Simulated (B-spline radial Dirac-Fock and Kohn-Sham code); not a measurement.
EELS cross sections of the Md O2 edge

System: the Md atom in the configuration [Rn] 5f13 7s2. These are calculated numbers from an atomic code on a B-spline grid; the model is the first Born approximation with generalised oscillator strengths from a Dirac-Hartree-Slater potential (longitudinal and transverse terms; continuum final states only, so no white lines or fine structure). The edge is taken at 383.6 eV (orbital energy of the model).

The run's input, task.json:

```json
{"items": [{
  "Z": 101,
  "q": 0,
  "cfg": [[1, 0, 2], [2, 0, 2], [2, 1, 6], [3, 0, 2], [3, 1, 6], [3, 2, 10], [4, 0, 2], [4, 1, 6], [4, 2, 10], [4, 3, 14], [5, 0, 2], [5, 1, 6], [5, 2, 10], [5, 3, 13], [6, 0, 2], [6, 1, 6], [7, 0, 2]],
  "A": 258,
  "rrms": 5.8921,
  "do": "eels",
  "beams": [[60, 5], [60, 10], [60, 20], [80, 20], [100, 5], [100, 10], [100, 50], [100, 100], [120, 100], [200, 5], [200, 10], [200, 100], [300, 10], [300, 20]]
}]}
```

Command: `python xray2_run.py task.json out`

Partial cross sections σ(β, Δ) in barn, integrated over a window Δ above the edge and up to the collection semi-angle β, for parallel illumination:

```
E₀ (kV)  β (mrad)  Δ = 25 eV  Δ = 50 eV  Δ = 100 eV  Δ = 200 eV  Δ = 300 eV
     60         5       97.6        164         246         319         349
     60        10        203        346         530         703         778
     60        20        363        633         987        1330        1480
     80        20        340        597         937        1270        1420
    100         5        109        184         279         368         407
    100        10        194        333         514         690         769
    100        50        587       1100        1890        2890        3330
    100       100        658       1260        2240        3750        4550
    120       100          ?          ?           ?           ?           ?
    200         5        114        195         300         403         450
    200        10        181        314         491         666         746
    200       100        431        820        1460        2430        2970
    300        10        181        316         498         681         764
    300        20        280        511         846        1230        1390
```

Problem. Give the row for 120 kV and 100 mrad.

Solution. 583 b for 25 eV, 1110 b for 50 eV, 1990 b for 100 eV, 3320 b for 200 eV, 4040 b for 300 eV.
